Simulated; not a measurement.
Values are calculated unless marked as measured or tabulated.
Species: the neodymium ion Nd35+. Configuration: [Ar] 3d5 4s2 (not the ground configuration).

Level of theory: Dirac Kohn-Sham, revPBE, spin-unpolarised, spherical densities, point nucleus; open shells fill j = l - 1/2 first (a radial shooting solver on a logarithmic mesh with Libxc functionals).

Energy parts (hartree):
| part | energy |
|---|---|
| total | -8751.0738 |
| kinetic | 9508.6172 |
| electron-nucleus | -19799.4485 |
| Hartree | 1703.1406 |
| exchange-correlation | -163.3830 |

Orbitals (lengths in bohr, moments of r in powers of bohr; r(90%) holds 90 % of the orbital's charge):
| orbital | occ. | eigenvalue (hartree) | <r> | <r^4> | r(90%) | <r^2> | small-component weight |
|---|---|---|---|---|---|---|---|
| 1s1/2 | 2 | -1656.065 | 0.02363 | 1.526e-06 | 0.0426 | 0.0007597 | 4.95e-02 |
| 2s1/2 | 2 | -318.8317 | 0.09997 | 0.0002413 | 0.155 | 0.01184 | 1.09e-02 |
| 2p1/2 | 2 | -305.3527 | 0.08379 | 0.0001506 | 0.138 | 0.008649 | 1.09e-02 |
| 2p3/2 | 4 | -286.0735 | 0.09009 | 0.0001900 | 0.146 | 0.009866 | 1.02e-02 |
| 3s1/2 | 2 | -109.8571 | 0.2537 | 0.008010 | 0.371 | 0.07349 | 3.75e-03 |
| 3p1/2 | 2 | -104.4234 | 0.2420 | 0.007120 | 0.361 | 0.06784 | 3.69e-03 |
| 3p3/2 | 4 | -100.0811 | 0.2526 | 0.008340 | 0.375 | 0.07371 | 3.51e-03 |
| 3d3/2 | 4 | -91.31157 | 0.2213 | 0.005556 | 0.341 | 0.05702 | 3.38e-03 |
| 3d5/2 | 1 | -90.32197 | 0.2246 | 0.005832 | 0.345 | 0.05859 | 3.33e-03 |
| 4s1/2 | 2 | -53.69771 | 0.5009 | 0.1097 | 0.707 | 0.2820 | 1.69e-03 |

The highest occupied level is 4s1/2 at -1461.2 eV. The density falls to 0.001 e/bohr^3 at r = 1.12 bohr.

Run on one thread of a shared host, so times are rough (Arm Neoverse N1): 0.11 s of CPU time, 0.11 s wall, 13 iterations on 2476 mesh points.
